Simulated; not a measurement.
Isomers of CH4Si. All species are isolated molecules in the gas phase. Strings in code marks are SMILES.

Quantity: electronic energy of isomers of CH4Si relative to `C=[SiH2]`; case `C[SiH]`. Reference level: composite: frozen-core CCSD(T) with HF/cc-pVQZ and the correlation energy extrapolated as X^-3 from cc-pVTZ and cc-pVQZ, plus CCSDT(Q) minus CCSD(T) in cc-pVDZ // B3LYP-D3(BJ)/def2-TZVP, which gives 2.95 kcal/mol and has limits of its own. All levels are single points, each species at its own geometry of the level named after //, DFT without a dispersion term. Costs are rough core-time ratios to PBE on a shared machine, summed over the species compared; in molecules this small the fixed start-up share makes them lower than scaling laws suggest.

Levels, in rough order of cost (timings within a factor of 2 of each other do not rank two levels): frozen-core CCSD(T)/6-31g; LDA/cc-pVTZ; BLYP/cc-pVTZ; PBE/cc-pVTZ; PBE0/cc-pVTZ; B3LYP/cc-pVTZ; frozen-core CCSD(T)/cc-pVDZ; CAM-B3LYP/cc-pVTZ; HSE06/cc-pVTZ; r2SCAN/cc-pVTZ; frozen-core CCSDT(Q)/6-31g; r2SCAN0/cc-pVTZ; frozen-core CCSD(T)/cc-pVTZ; frozen-core CCSDT(Q)/cc-pVDZ; frozen-core CCSDTQ/6-31g.

Task: Which is the cheapest level within 1.0 kcal/mol of the reference here, and how do the levels compare?

Result: LDA, BLYP and PBE with cc-pVTZ are the cheapest levels within 1.0 kcal/mol, at +0.08, -0.52 and -0.72 kcal/mol from the reference; their costs are too close for these timings to rank. A close value for one case can rest on cancellation.
| level | cost relative to PBE | difference from the reference (kcal/mol) |
|---|---|---|
| frozen-core CCSD(T)/6-31g | 0.3 | -4.05 |
| LDA/cc-pVTZ | 0.6 | +0.08 |
| BLYP/cc-pVTZ | 0.9 | -0.52 |
| PBE/cc-pVTZ | 1.0 | -0.72 |
| PBE0/cc-pVTZ | 1.1 | -2.24 |
| B3LYP/cc-pVTZ | 1.1 | -1.69 |
| frozen-core CCSD(T)/cc-pVDZ | 1.2 | -2.84 |
| CAM-B3LYP/cc-pVTZ | 1.2 | -2.50 |
| HSE06/cc-pVTZ | 1.3 | -2.17 |
| r2SCAN/cc-pVTZ | 1.6 | +1.29 |
| frozen-core CCSDT(Q)/6-31g | 1.7 | -3.93 |
| r2SCAN0/cc-pVTZ | 1.8 | -0.75 |
| frozen-core CCSD(T)/cc-pVTZ | 4 | -1.89 |
| frozen-core CCSDT(Q)/cc-pVDZ | 15 | -2.58 |
| frozen-core CCSDTQ/6-31g | 60 | -3.97 |
